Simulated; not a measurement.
Energy difference R1 + R2 → P1, each structure at its B3LYP-D3(BJ)/def2-TZVP stationary point, reached from a drawn start; harmonic modes at that level show minima.
P1, H3O2 (SMILES O.[OH]) (charge 0, multiplicity 2):
```tsv
atom	x (Å)	y (Å)	z (Å)
O	-2.0786	0.2524	-0.1440
H	-1.1211	0.0851	0.0158
H	1.1803	-0.7568	-0.4077
O	0.7268	-0.1759	0.2123
H	1.2927	0.5953	0.3235
```
R1: H2O (SMILES O), charge 0, multiplicity 1.
R2: OH (SMILES [OH]), charge 0, multiplicity 2.

P less R. No zero-point or thermal terms; singlets are restricted closed shells; open shells are unrestricted; no spin–orbit coupling. One arrangement of each flexible species, with no search for the lowest. No counterpoise correction.

Frozen-core correlation throughout.

The values were computed with an electronic-structure code (Gaussian orbitals). All values are computed, each at the level named.

Total energies in hartree:

```csv
structure,PBE/def2-TZVPPD,B3LYP/def2-TZVPPD,CCSD(T)/aug-cc-pVDZ
P1,-152.078593,-152.249695,-151.867207
R1,-76.383563,-76.469448,-76.273845
R2,-75.685571,-75.771556,-75.584072
```

Task: Work out the reaction energy at each level in meV (1 hartree = 27211.38625 meV), and say how far PBE/def2-TZVPPD lies from CCSD(T)/aug-cc-pVDZ.

Result: 
- PBE/def2-TZVPPD: (-152.078593) − (-76.383563) − (-75.685571) = -0.009459 hartree = -257.4 meV
- B3LYP/def2-TZVPPD: (-152.249695) − (-76.469448) − (-75.771556) = -0.008691 hartree = -236.5 meV
- CCSD(T)/aug-cc-pVDZ: (-151.867207) − (-76.273845) − (-75.584072) = -0.009290 hartree = -252.8 meV
PBE/def2-TZVPPD less CCSD(T)/aug-cc-pVDZ: -4.6 meV. CCSD(T)/aug-cc-pVDZ is the level counted from, the highest shown, and no exact or measured value.

The program is a quantum-chemistry and plane-wave code.
